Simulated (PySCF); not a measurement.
Spectrum to structure. Computed with PySCF 2.14.0, density-fitted response routines, TDDFT CAM-B3LYP/def2-SVPD, vertical, gas phase, core orbitals frozen in the response. Geometries: GFN2-xTB, one conformer each.

| state | E (eV) | λ (nm) | f |
| --- | --- | --- | --- |
| S1 | 5.10 | 243.0 | 0.483 |
| S2 | 5.47 | 226.5 | 0.028 |
| S3 | 5.76 | 215.4 | 0.356 |
| S4 | 6.19 | 200.4 | 0.0047 |
| S5 | 6.23 | 198.9 | 0.023 |
| S6 | 6.46 | 191.8 | 0.015 |
| S7 | 6.82 | 181.8 | 0.0040 |
| S8 | 6.87 | 180.6 | 0.0066 |

Orbital energies (eV): HOMO-3 -10.63, HOMO-2 -10.14, HOMO-1 -8.76, HOMO -7.72, LUMO -0.10, LUMO+1 0.69, LUMO+2 1.14.

**Question.** Which structure fits? All have the formula C5H9ClSSi.
A. `C=C/C=C(\C)S[SiH2]Cl`
B. `[SiH3]CC(=S)C1(Cl)CC1`
C. `C=C(Cl)[C@@H]1C[C@@H]1S[SiH3]`
D. `C#CCS[Si@H](Cl)CC`
E. `Cl[Si@H]1SCC12CCC2`

**Answer.** A. Its S1 lies at 5.10 eV; the nearest of the others has S1 at 5.43 eV. S1 is HOMO→LUMO (83%), HOMO-1→LUMO (11%). Löwdin shares by element: HOMO carbon 54% or more, sulfur 20% (atoms not listed hold the other 26%); LUMO carbon 72% or more (atoms not listed hold the other 28%). At the same level the other candidates give, for their lowest levels:
- `[SiH3]CC(=S)C1(Cl)CC1`: 2.71 eV (f 0.001); 4.90 eV (f 0.183); 5.92 eV (f 0.090); 6.19 eV (f 0.074); 6.25 eV (f 0.028); T1 2.32 eV; HOMO -7.80, LUMO -1.01 eV
- `C#CCS[Si@H](Cl)CC`: 5.43 eV (f 0.002); 6.28 eV (f 0.006); 6.31 eV (f 0.036); 6.63 eV (f 0.025); 6.69 eV (f 0.010); T1 4.90 eV; HOMO -8.46, LUMO 0.69 eV
- `C=C(Cl)[C@@H]1C[C@@H]1S[SiH3]`: 5.72 eV (f 0.001); 6.07 eV (f 0.035); 6.25 eV (f 0.044); 6.36 eV (f 0.066); 6.38 eV (f 0.085); T1 4.00 eV; HOMO -8.19, LUMO 0.72 eV
- `Cl[Si@H]1SCC12CCC2`: 5.49 eV (f 0.002); 5.67 eV (f 0.011); 6.32 eV (f 0.002); 6.56 eV (f 0.025); 6.68 eV (f 0.015); T1 5.07 eV; HOMO -8.23, LUMO 0.70 eV

Shape of the structure used: `[CH2:1]=[CH:2]/[CH:3]=[C:4](\[CH3:5])[S:6][SiH2:7][Cl:8]`: C1–C2–C3–C4 178°, C3–C4–S6–Si7 118°, C4–S6–Si7–Cl8 -42°.
Triplets come from the Tamm–Dancoff approximation.

Without π bonds the low states are Rydberg-like; a valence basis with one diffuse set may place them up to an eV too high.

Run times: 5 timed runs behind this (TDDFT CAM-B3LYP/def2-SVPD; inputs of 17 atoms) took 1.8 to 2.3 min of wall time each (median 2.2 min), on one thread of Arm Neoverse N1 or Arm Neoverse V1. The hosts were shared with other jobs.
